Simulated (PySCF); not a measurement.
Trends in electronic spectra. The calculation used TDDFT CAM-B3LYP/def2-SVPD, vertical, gas phase, core orbitals frozen in the response in PySCF 2.14.0, density-fitted response routines. Geometries: PBE0-D3(BJ)/def2-SVP; one conformer of each isolated species. Triplets are in the Tamm–Dancoff approximation. Atoms past krypton carry core potentials; spin–orbit coupling is left out.

Question: Rank by computed LUMO energy, lowest first.
A. `CC[C@@H](C)O[C@@H](C)CC`
B. `[GaH3-][n+]1ccccc1`
C. `COP(=O)(OC)OCCC[C@H](C)O`
D. `Oc1ccccn1`
E. `ClC=[Se]`
F. `[H][In]([H])([H])<-[C-]#[N+]C`

Answer: E (-1.95 eV), B (-0.91 eV), D (0.21 eV), F (0.38 eV), C (1.01 eV), A (1.35 eV).

```
                       SMILES  LUMO (eV)  S1 (eV)  gap (eV)  α (au)  first f ≥ 0.01 (nm)          S1 mainly
                     ClC=[Se]      -1.95     2.15      6.26    56.9                  259         H→L (100%)
           [GaH3-][n+]1ccccc1      -0.91     5.23      7.64    97.4                  237          H→L (98%)
                    Oc1ccccn1       0.21     5.20      8.42    67.5                  239          H→L (88%)
[H][In]([H])([H])<-[C-]#[N+]C       0.38     6.04      8.86    77.4                  194  H-1/H→L/L+1 (98%)
     COP(=O)(OC)OCCC[C@H](C)O       1.01     7.20     10.51   126.3                  172        H→L+1 (68%)
      CC[C@@H](C)O[C@@H](C)CC       1.35     7.23      9.95   103.7                  160          H→L (84%)
```

H and L stand for HOMO and LUMO. A slash joins orbitals within 0.01 eV of each other, whose weights are summed (≥ marks a lower bound).

Run times: 6 timed runs behind this (TDDFT CAM-B3LYP/def2-SVPD; inputs of 4 to 30 atoms) took 11 s to 13 min of wall time each (median 70 s), on one thread of Arm Neoverse V1 or Intel Xeon Platinum 8259CL (where recorded). Some hosts were shared, so the times are rough.
